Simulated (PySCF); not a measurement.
**Vertical excitation energies**

C₆H₁₂Cl₂Ge.
SMILES: `Cl[CH](Cl)[GeH]1[CH2]CCC[CH2]1`

Computed with TDDFT PBE0/def2-SVPD, vertical, gas phase, core orbitals frozen in the response in PySCF. Isolated species at its PBE0-D3(BJ)/def2-SVP geometry (one conformer only). The PBE0/def2-SVPD calculation is non-relativistic and has no spin–orbit coupling, an omission that weighs most on germanium.

```tsv
state	E (eV)	ν̃ (cm⁻¹)	f	|μ| (D)	main configurations (H = HOMO, L = LUMO)
S1	6.05	48790	0.020	0.94	H-1→L (66%), H→L (28%)
S2	6.45	52010	0.0092	0.61	H→L (68%), H-1→L (28%)
S3	6.80	54810	0.0042	0.41	H-1→L+1 (40%), H→L+1 (16%), H-1→L+2 (12%)
S4	6.98	56290	0.020	0.87	H-2→L (43%), H-3→L (30%), H-1→L+1 (13%)
S5	7.14	57550	0.020	0.86	H→L+1 (77%), H-1→L+1 (13%)
S6	7.25	58480	0.0093	0.58	H-3→L (34%), H-2→L (27%), H-4→L (16%)
S7	7.32	59050	0.016	0.75	H-1→L+2 (24%), H→L+2 (16%), H-5→L (14%)
S8	7.35	59280	0.029	1.02	H-5→L (38%), H-4→L (31%), H→L+2 (14%)
S9	7.40	59650	0.0077	0.52	H→L+3 (35%), H→L+2 (30%), H-1→L+2 (18%)
S10	7.44	60010	0.0052	0.43	H-4→L (23%), H-5→L (20%), H-6→L (16%)
```

Triplets (Tamm–Dancoff): T1 5.46 eV, H-1→L (67%), H→L (23%); T2 6.08 eV, H-1→L+1 (23%), H-3→L (12%), H→L+1 (10%); T3 6.24 eV, H-3→L (40%), H-2→L (15%), H-1→L+1 (11%); T4 6.35 eV, H→L (57%), H-1→L (20%).

The lowest singlet lies at 6.05 eV (205 nm, ultraviolet) and is weak; its leading configuration is HOMO-1→LUMO (66%). The strongest level in the table is S8 at 7.35 eV (169 nm, f = 0.029). Löwdin shares by element: HOMO carbon 32% or more, germanium 16%, chlorine 12% or more (atoms not listed hold the other 41%); LUMO chlorine 58%, carbon 22% or more, germanium 7%. The oscillator strengths of these states sum to 0.141; summed over the whole spectrum of an exact calculation they would give the number of electrons, 114 (Thomas–Reiche–Kuhn). Orbital energies (eV): HOMO-3 -8.80, HOMO-2 -8.58, HOMO-1 -7.84, HOMO -7.75, LUMO -0.33, LUMO+1 0.38, LUMO+2 0.59. Of the 10 states listed, 5 reach f = 0.01 and none stays under 0.0005. The vertical ionisation energy (ΔSCF) is 9.36 eV, 1.92 eV above S10. Only the lowest 10 singlets were computed, as vertical energies without vibronic structure.

Hardware: one thread of an Arm Neoverse V2, shared host. Cost: 8.9 min wall, 1.5 GiB resident at most.
